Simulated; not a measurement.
Reaction (formal exchange of groups at a Ge–O bond): `[BH2][GeH2][O][SiH2]F` + `OC(O)F` → `[BH2][GeH2][OH]` + `OC(F)O[SiH2]F`

Program: an electronic-structure code. Geometries: PBE0-D4/def2-TZVP. ΔE: electronic, gas phase. CCSD(T)/CBS adds triple-zeta CCSD(T) − MP2 to the extrapolated MP2 energy (def2 sets, frozen cores). DFT in def2-TZVPP. B3LYP here is the variant with VWN-RPA as its local correlation; programs differ in this. For Ge outer-core shells are correlated without core-valence functions, which leaves a few kJ/mol of doubt a bond. Scalar relativity is left out up to krypton. Each species was taken in one conformer, which may not be the lowest.

`[BH2][GeH2][O][SiH2]F`:

Z-matrix (Å, degrees):
```
Ge
O 1 1.788
B 1 2.050 2 109.1
H 1 1.544 2 106.7 3 -122.4
H 1 1.544 2 106.6 3 122.2
Si 2 1.611 1 139.8 3 177.5
H 3 1.192 1 121.3 2 -0.4
H 3 1.194 1 119.1 2 179.5
F 6 1.594 2 108.0 1 -175.9
H 6 1.483 2 111.4 1 66.8
H 6 1.484 2 111.5 1 -58.5
```

`OC(O)F`:

```xyz
7

O    -0.334    0.052    1.148
C     0.384   -0.092   -0.022
O    -0.336    0.233   -1.139
F     0.740   -1.403   -0.046
H    -0.595    0.975    1.222
H     1.298    0.511   -0.046
H    -1.156   -0.276   -1.116
```

`[BH2][GeH2][OH]`:

Z-matrix (Å, degrees):
```
Ge
O 1 1.791
B 1 2.050 2 108.1
H 1 1.549 2 108.7 3 -122.0
H 1 1.549 2 108.7 3 122.1
H 2 0.959 1 112.5 3 -179.9
H 3 1.195 1 119.5 2 179.8
H 3 1.193 1 121.4 2 -0.3
```

`OC(F)O[SiH2]F`:

```xyz
10

O     0.214   -1.835    1.372
C     0.586   -0.800    0.587
F     1.039   -1.258   -0.636
O    -0.476    0.044    0.350
Si   -0.553    1.275   -0.737
F     0.622    2.309   -0.435
H    -0.625   -2.179    1.042
H     1.424   -0.288    1.065
H    -0.382    0.806   -2.125
H    -1.849    1.927   -0.482
```

```
             level  ΔE (kJ/mol)  difference from CCSD(T)/CBS
            PBE-D4         13.6                         -4.8
         r2SCAN-D4         16.0                         -2.4
           PBE0-D4         17.3                         -1.1
          B3LYP-D4         16.3                         -2.1
           ωB97X-V         16.2                         -2.2
           ωB97M-V         16.3                         -2.1
            B2PLYP         17.2                         -1.2
               PBE         13.6                         -4.8
            r2SCAN         16.0                         -2.4
              PBE0         17.2                         -1.2
             B3LYP         16.3                         -2.1
     HF/def2-TZVPP         24.7                          6.3
    MP2/def2-TZVPP         18.5                          0.1
SCS-MP2/def2-TZVPP         19.3                          0.9
   CCSD/def2-TZVPP         20.1                          1.7
CCSD(T)/def2-TZVPP         19.0                          0.6
     HF/def2-QZVPP         25.3                          6.9
    MP2/def2-QZVPP         18.3                         -0.1
SCS-MP2/def2-QZVPP         19.2                          0.8
      HF/CBS(def2)         25.4                          7.0
     MP2/CBS(def2)         17.9                         -0.5
    CCSD/CBS(def2)         19.6                          1.2
       CCSD(T)/CBS         18.4                            0
```

Largest T1 diagnostic among the species: 0.012.

In def2-TZVPP, CCSD(T) changes the Hartree–Fock value by −5.8 kJ/mol (the triples alone add −1.2 kJ/mol) and MP2 changes it by −6.3 kJ/mol. From PBE to PBE0 (25 % exact exchange), in def2-TZVPP and without D4, ΔE moves by +3.6 kJ/mol.

CCSD(T)/CBS has its own doubt, a few kJ/mol and more with outer-core shells, so smaller differences from it don't rank the levels.

Wall-clock times of runs on species here (7 to 11 atoms): PBE-D4/def2-TZVPP single point (4 runs), 1.8 to 4.5 s each; B3LYP-D4/def2-TZVPP single point (4 runs), 2.6 to 9 s each; wB97X-V/def2-TZVPP single point (4 runs), 4.6 to 14 s each; wB97M-V/def2-TZVPP single point (4 runs), 7.5 to 20 s each; PBE0-D4/def2-TZVP relaxation (4 runs), 15 to 39 s each; CCSD(T)/def2-TZVPP single point (4 runs), 44 s to 6.8 min each. They ran on 2 to 4 threads of Arm Neoverse V1 or Intel Xeon Platinum 8488C. The hosts were shared, and the program was a development build.
